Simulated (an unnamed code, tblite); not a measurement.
Cost and result up the ladder for AlCl2(OMe) (CH3AlCl2O) (8 atoms). Total charge 0; singlet. Geometry: r2SCAN-D4/def2-SVP.

```xyz
8

Al    0.561   -0.039   -1.431
Cl    2.524   -0.655   -1.059
Cl   -0.073    0.319   -3.382
O    -0.532    0.177   -0.177
C    -0.597    0.069    1.218
H    -1.387   -0.646    1.506
H    -0.852    1.047    1.663
H     0.356   -0.273    1.662
```

The unnamed code on 4 threads of Arm Neoverse V2 on a shared host; xTB runs through tblite. Times are rough, summed over both states, and most runs start from the orbitals of an earlier one. No level here is sound enough to serve as a yardstick. The other state is a triplet.

The xTB rows come from tblite. HOMO above LUMO, or a gap near zero within one spin, warns that the state may not be the lowest or that an electron is smeared out.

xTB has no spin-polarisation term.

| level | functions | vertical triplet (eV) | remarks |
| --- | --- | --- | --- |
| r2SCAN-D4/def2-TZVP (with forces) | 191 | 5.87 | – |
| GFN1-xTB | 41 | 5.29 | – |
| GFN2-xTB | 38 | 4.55 | – |
| PBE-D4/def2-TZVP | 191 | 5.49 | gap within one spin near zero (triplet) |

Estimate how long each takes.

PBE-D4/def2-TZVP 9.4 s; r2SCAN-D4/def2-TZVP (with forces) 20 s. On shared hardware such times vary by a factor of up to 3.
